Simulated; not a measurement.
Isolated molecules relaxed with PBE0-D4/def2-TZVP; ΔE leaves out vibrations. CCSD(T)/CBS is the MP2 limit (def2-TZVPP, def2-QZVPP) plus CCSD(T) − MP2 in def2-TZVPP, frozen cores. Each species was taken in one conformer, which may not be the lowest.

Reaction (ligand exchange at a B–O bond): `CCOB(O)O` + `CCS` → `CCSB(O)O` + `CCO`

`CCOB(O)O`:

Z-matrix (Å, degrees):
```
C
C 1 1.507
H 1 1.092 2 110.2
H 1 1.092 2 110.8 3 119.9
H 1 1.092 2 110.7 3 -119.9
O 2 1.421 1 108.9 3 -179.8
H 2 1.095 1 110.8 3 -59.4
H 2 1.095 1 110.9 3 59.5
B 6 1.361 2 120.6 1 -177.6
O 9 1.366 6 120.7 2 0.1
O 9 1.369 6 119.6 2 -179.9
H 10 0.959 9 111.8 6 179.9
H 11 0.960 9 111.8 6 0.0
```

`CCS`:

Z-matrix (Å, degrees):
```
C
C 1 1.514
H 1 1.094 2 110.6
H 1 1.091 2 111.0 3 120.4
H 1 1.093 2 111.0 3 -119.6
S 2 1.813 1 114.1 3 -177.2
H 2 1.092 1 111.5 3 58.7
H 2 1.093 1 110.8 3 -60.2
H 6 1.343 2 96.8 1 -62.2
```

`CCSB(O)O`:

Cartesian coordinates in Å:
```
C 0.276 -1.650 0.848
C 1.176 -0.664 0.134
S 0.436 0.028 -1.377
B -0.674 1.302 -0.715
O -1.461 2.046 -1.550
O -0.729 1.542 0.624
H 0.790 -2.068 1.718
H -0.006 -2.473 0.189
H -0.635 -1.160 1.194
H 2.098 -1.143 -0.201
H 1.448 0.168 0.784
H -1.373 1.821 -2.478
H -1.345 2.251 0.830
```

`CCO`:

Z-matrix (Å, degrees):
```
C
C 1 1.513
H 1 1.092 2 110.6
H 1 1.093 2 110.8 3 120.4
H 1 1.095 2 111.1 3 -120.1
O 2 1.413 1 112.9 3 56.8
H 2 1.099 1 110.2 3 -178.8
H 2 1.093 1 110.3 3 -60.9
H 6 0.961 2 108.2 1 58.8
```

```csv
species,CCSD/def2-TZVPP energy (Eh)
`CCOB(O)O`,-330.58651
`CCS`,-477.38357
`CCSB(O)O`,-653.16503
`CCO`,-154.77807
```

Task: Work out ΔE.

Result: ΔE = (-653.16503) + (-154.77807) − (-330.58651) − (-477.38357) = 0.02698 Eh = +70.8 kJ/mol. CCSD(T)/CBS gives +64.3 kJ/mol.

Largest T1 diagnostic among the species: 0.012.

From PBE to PBE0 (25 % exact exchange), in def2-TZVPP and without D4, ΔE moves by +5.0 kJ/mol. The D4 term adds −4.6 kJ/mol with B3LYP and −2.4 kJ/mol with PBE0; it sums over pairs of atoms, weighted by their polarisabilities, and B3LYP, whose exchange is more repulsive, gets the larger term.

B3LYP here is the variant with VWN-RPA as its local correlation; programs differ in this.

Wall times of runs on species here (9 to 13 atoms): PBE0-D4/def2-TZVPP single point (4 runs), 1.6 to 7.5 s each on 2 to 4 threads, plus one NVIDIA H100 GPU for 2 of the runs; MP2/def2-QZVPP single point (4 runs), 6 to 15 s each on 2 to 4 threads, plus one NVIDIA H100 GPU for 2 of the runs; CCSD(T)/def2-TZVPP single point (4 runs), 6 to 30 s each on 2 to 4 threads, plus one NVIDIA H100 GPU for 2 of the runs; PBE0-D4/def2-TZVP vibrational analysis (2 runs), 50 to 63 s each on 2 to 4 threads. They ran on AMD EPYC 7R13 or Intel Xeon Platinum 8259CL (where recorded). Some hosts and some GPUs were shared with other jobs. The program was a development build.
